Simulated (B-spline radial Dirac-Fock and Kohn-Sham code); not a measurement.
**X-ray scattering factor of Er⁶⁵⁺**

System: erbium as Er⁶⁵⁺ in the configuration [He] 2s1.

Model: Dirac-Fock densities. Program: an atomic code on a B-spline grid. f₀ is the Fourier transform of the spherical electron density, S the Waller-Hartree incoherent function, and s = sin θ/λ. The electron scattering factor follows from the Mott-Bethe formula f_e = 0.023934 Å⁻¹·(Z − f₀)/s².

```csv
s (Å⁻¹),f₀,S,f_e (Å)
0,3.000,0.000,–
0.04,3.000,0.000,972.320
0.05,3.000,0.000,622.286
0.06,3.000,0.000,432.143
0.08,3.000,0.001,243.081
0.1,2.999,0.001,155.573
0.12,2.999,0.002,108.037
0.14,2.999,0.003,79.375
0.18,2.998,0.004,48.017
0.22,2.997,0.006,32.144
0.26,2.996,0.009,23.015
0.32,2.993,0.014,15.194
0.4,2.989,0.021,9.725
0.48,2.985,0.030,6.754
0.59,2.977,0.045,4.471
0.72,2.966,0.067,3.003
0.88,2.950,0.099,2.010
1.08,2.925,0.146,1.335
1.32,2.889,0.212,0.894
1.62,2.837,0.305,0.594
1.97,2.767,0.425,0.402
2.41,2.667,0.582,0.269
```

f₀ starts at the number of electrons, 3. The sum of ⟨r²⟩ over the electrons is 0.009006 bohr². For an ion f_e diverges as s goes to zero, because of the net charge.

Values without a named source are computed, but for edge energies of neutral atoms, which are taken from tables.
